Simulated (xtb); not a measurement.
H$_{3}$AlCl$_{2}$N, charge +1, singlet, at a GFN2-xTB geometry (such geometries of metal compounds can be far from the true shape).

xtb was given this input:
```
$ xtb mol.xyz --gfn 1 --chrg 1 --alpb water --json

# file mol.xyz
7

Al    -0.00023242     0.07547241     0.02415049
Cl     1.37131826     0.92617061    -1.14370739
Cl    -1.40055034     0.20978969     1.43428378
N      0.04797424    -1.91658311    -0.49172590
H     -0.47211617    -2.08812190    -1.35926621
H     -0.36355665    -2.53377754     0.21514531
H      0.99982017    -2.25448524    -0.66755296
```

Problem. What does this run give for the HOMO-LUMO gap, partial charges in atom order?

Solution. 
| Quantity | Result |
|---|---|
| HOMO-LUMO gap | 5.02 eV |
| partial charges in atom order | Al1 0.50, Cl2 0.04, Cl3 0.04, N4 -0.46, H5 0.30, H6 0.30, H7 0.30 |
